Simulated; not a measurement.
S III, 14 electrons, occupied as [Ne] 3s2 3p(up 1, down 1) (spins set by hand, not the high-spin state). All-electron calculation, non-relativistic Kohn-Sham, PBE, spin-polarised, spherical densities, point nucleus. Program: a radial shooting solver on a logarithmic mesh with Libxc functionals.

Normalised radial functions P(r) = r R(r), r in bohr:

```
   r/bohr * 2s, o 2p, + 3s (the largest magnitude, 1.5, reaches the edge; | marks zero, & curves that meet)
 0.003977                             o+*
 0.005056                             o+ *
 0.006428                             o+  *
 0.008171                             o+  *
  0.01039                             o +  *
  0.01321                             o +    *
  0.01679                             |o +    *
  0.02134                             |o +     *
  0.02713                             |o  +      *
  0.03449                             | o +       *
  0.04384                             |  o+        *
  0.05574                             |   +o       *
  0.07085                             |   +  o   *
  0.09007                             |  +     *o
   0.1145                             |+  *        o
   0.1444                           *+|                o
   0.1836                   *     +   |                    o
   0.2334           *           +     |                       o
   0.2967     *               +       |                         o
   0.3771  *                   +      |                         o
   0.4794    *                   +    |                      o
   0.6095         *                   +                 o
   0.7748                *            |      +    o
    0.985                      *      |      o    +
    1.252                          *  |  o            +
    1.592                            *|o             +
    2.024                             &           +
    2.572                             &      +
     3.27                             &  +
    4.157                             &+
    5.285                             &
```

2s: eigenvalue -236.15 eV, 1 radial node at r = 0.133 bohr, <r> = 0.481 bohr, 90 % of the charge inside 0.753 bohr. 2p: eigenvalue -182.29 eV, 0 radial nodes, <r> = 0.442 bohr, 90 % of the charge inside 0.736 bohr. 3s: eigenvalue -39.257 eV, 2 radial nodes at r = 0.130, 0.600 bohr, <r> = 1.58 bohr, 90 % of the charge inside 2.36 bohr.

The calculation behind this took 0.13 s (wall time) on one thread (processor not recorded).
